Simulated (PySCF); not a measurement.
# Mt¹⁰⁵⁺ (meitnerium, charge +105): Hartree-Fock from Schrödinger to Dirac-Coulomb-Breit

Occupied: 1s1/2, 2s1/2. Hartree-Fock calculated with PySCF 2.14 in an uncontracted even-tempered set (15 s from 41 bohr⁻², ratio 2.7; 14 p from 50 bohr⁻², ratio 2.7), Gaussian nucleus throughout. NR is non-relativistic, sf-X2C the spin-free one-electron X2C Hamiltonian, X2C adds the bare one-electron spin-orbit term, X2C-SNSO screens it by Boettger's factors, DC is four-component Dirac-Coulomb, and the Gaunt and Breit terms are added at first order (total energies over the DC spinors, levels after relaxing the spinors in that mean field). QED terms are absent. Levels marked empty are virtual spinors of this ion.

```json
{"Hamiltonian": "NR", "E (hartree)": "-14677.9490", "E − E(DC) (hartree)": "3667.7036", "CPU seconds": "0.37"}
{"Hamiltonian": "sf-X2C", "E (hartree)": "-18327.0012", "E − E(DC) (hartree)": "18.6514", "CPU seconds": "0.23"}
{"Hamiltonian": "X2C", "E (hartree)": "-18327.0012", "E − E(DC) (hartree)": "18.6514", "CPU seconds": "0.23"}
{"Hamiltonian": "X2C-SNSO", "E (hartree)": "-18327.0012", "E − E(DC) (hartree)": "18.6514", "CPU seconds": "0.23"}
{"Hamiltonian": "DC", "E (hartree)": "-18345.6526", "E − E(DC) (hartree)": "0.0000", "CPU seconds": "4.3"}
{"Hamiltonian": "DC+Gaunt", "E (hartree)": "-18317.2772", "E − E(DC) (hartree)": "28.3755", "CPU seconds": "7.1"}
{"Hamiltonian": "DC+Breit", "E (hartree)": "-18317.9945", "E − E(DC) (hartree)": "27.6582", "CPU seconds": "62"}
```

```tsv
level (eV)	NR	sf-X2C	X2C	X2C-SNSO	DC	DC+Gaunt	DC+Breit
1s1/2	-158603.8	-195396.4	-195396.4	-195396.4	-195828.1	-195156.3	-195165.7
2s1/2	-38792.4	-50416.1	-50416.1	-50416.1	-50485.8	-50393.0	-50402.6
2p1/2 (empty)	-38169.8	-41784.6	-49641.8	-49417.7	-49529.1	-49366.4	-49382.4
2p3/2 (empty)	-38169.8	-41784.6	-39525.3	-39561.6	-39573.9	-39505.6	-39522.8
3s1/2 (empty)	-16871.8	-20767.2	-20767.2	-20767.2	-20786.1	-20761.2	-20765.1
```

| interval (eV) | X2C | X2C-SNSO | DC | DC+Gaunt | DC+Breit |
| --- | --- | --- | --- | --- | --- |
| 2p3/2 − 2p1/2 | 10120 | 9856 | 9955 | 9861 | 9860 |

Weight of the small component: 1s1/2 0.193, 2s1/2 0.0496, 2p1/2 0.0495, 2p3/2 0.0393, 3s1/2 0.0204.

Koopmans' value for the highest occupied level at DC+Breit: 50402.6 eV, against an ionisation energy of 50300 ± 600 eV (theoretical estimate listed by NIST; NIST Atomic Spectra Database, ionization energies); the former lacks relaxation, correlation, QED and recoil.

The whole ladder took 76 s of wall time on 1 thread of Neoverse-N1 (shared host), launched as `OMP_NUM_THREADS=1 python relrun2.py TASK.json OUT` (a driver that calls PySCF for each Hamiltonian).

Dirac-Coulomb iterations, started from the X2C spinors:

```
with_ssss True, with_gaunt False, with_breit False
light speed = 137.03599967994
init E= -17892.3785183155
cycle= 1 E= -18345.6517758262  delta_E= -453  |g|= 9.42  |ddm|= 0.239
cycle= 2 E= -18345.6526174812  delta_E= -0.000842  |g|= 0.0158  |ddm|= 0.00163
cycle= 3 E= -18345.6526174937  delta_E= -1.25e-08  |g|= 3.98e-05  |ddm|= 9.96e-06
```
